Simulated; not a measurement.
Q: These are the eigenvalues of the occupied orbitals of an atom or ion with whole-number occupations (hartree). Method: scalar-relativistic Kohn-Sham, PBE, spin-unpolarised, spherical densities, point nucleus; computed with a radial shooting solver on a logarithmic mesh with Libxc functionals.

orbital  eigenvalue
1s        -5495.780
2s        -1150.804
2p        -938.8989
3s        -375.0234
3p        -317.1325
3d        -275.3724
4s        -166.2294
4p        -145.7092
4d        -129.2355

Which element is it, and in what charge state? The configuration may be excited.

A: Z = 101, mendelevium, charge +55: Md55+ in [Kr] 4d10. The list shows which subshells hold electrons but not how many an open one holds; the 1s level, -5495.8 hartree, gives Z - s = 104.8 by -(Z - s)^2/2, which with screening and relativity narrows Z to a few neighbours, and the depths of the outer levels then fix element, charge and occupations together.

Time and hardware: the run behind this took 0.12 s of wall time on one thread (processor not recorded).
